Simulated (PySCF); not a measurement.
Highest occupied level (eV) of eight compounds of closed-shell metals: PBE beside r2SCAN, computed with PySCF for isolated molecules in the bases named; differences from unrounded values. The eight are the first of their class met in an unordered collection, after screening for sound electronic states; none was chosen by its value. Each molecule has one DFT geometry for both levels.

```json
[
 {"molecule": "Zn(iPr)(OH) (C3H8OZn), SMILES C[CH](C)[Zn][OH]", "basis": "def2-TZVP", "r2SCAN": "-6.32"},
 {"molecule": "Ga(Cl)(Me)(OH) (CH4ClGaO), SMILES [Ga]([CH3])([OH])[Cl]", "basis": "def2-TZVP", "r2SCAN": "-7.57"},
 {"molecule": "Al(F)(Cl)2(OH2) (AlCl2FH2O), SMILES O.[F][Al]([Cl])[Cl] (of its parts, which are bonded in the computed structure), neutral, multiplicity 1", "basis": "def2-TZVP", "r2SCAN": "-7.80"},
 {"molecule": "Al(H)3(HNMe2) (C2H10AlN), SMILES CNC.[AlH3] (of its parts, which are bonded in the computed structure), neutral, multiplicity 1", "basis": "def2-TZVP", "r2SCAN": "-6.42"},
 {"molecule": "Ga(F)3(NH3) (F₃GaH₃N), SMILES N.[F][Ga]([F])[F] (of its parts, which are bonded in the computed structure), neutral, multiplicity 1", "basis": "def2-TZVP", "r2SCAN": "-8.75"},
 {"molecule": "C2H8AlFSi, SMILES [CH3][Al]([CH3])[SiH2]F", "basis": "def2-TZVP", "r2SCAN": "-6.30"},
 {"molecule": "Ga(Cl)3(SH2) (Cl₃GaH₂S), SMILES S.[Ga]([Cl])([Cl])[Cl] (of its parts, which are bonded in the computed structure), neutral, multiplicity 1", "basis": "def2-TZVP", "r2SCAN": "-7.77"},
 {"molecule": "CH5GaO3, SMILES [OH][Ga]([OH])[O]C", "basis": "def2-TZVP", "r2SCAN": "-6.72"}
]
```

### Question
Estimate the PBE values and say how PBE differs from r2SCAN over the set. (Estimate from the structure and the level; the computed values follow.)

### Answer

```tsv
molecule	PBE	difference
Zn(iPr)(OH) (C3H8OZn), SMILES C[CH](C)[Zn][OH]	-6.13	0.18
Ga(Cl)(Me)(OH) (CH4ClGaO), SMILES [Ga]([CH3])([OH])[Cl]	-7.22	0.35
Al(F)(Cl)2(OH2) (AlCl2FH2O), SMILES O.[F][Al]([Cl])[Cl] (of its parts, which are bonded in the computed structure), neutral, multiplicity 1	-7.42	0.38
Al(H)3(HNMe2) (C2H10AlN), SMILES CNC.[AlH3] (of its parts, which are bonded in the computed structure), neutral, multiplicity 1	-6.11	0.31
Ga(F)3(NH3) (F₃GaH₃N), SMILES N.[F][Ga]([F])[F] (of its parts, which are bonded in the computed structure), neutral, multiplicity 1	-8.25	0.50
C2H8AlFSi, SMILES [CH3][Al]([CH3])[SiH2]F	-6.05	0.25
Ga(Cl)3(SH2) (Cl₃GaH₂S), SMILES S.[Ga]([Cl])([Cl])[Cl] (of its parts, which are bonded in the computed structure), neutral, multiplicity 1	-7.38	0.38
CH5GaO3, SMILES [OH][Ga]([OH])[O]C	-6.39	0.33
```
PBE lies below r2SCAN in 0 and above it in 8 of the eight; the mean signed difference is 0.33 and the largest 0.50 eV.
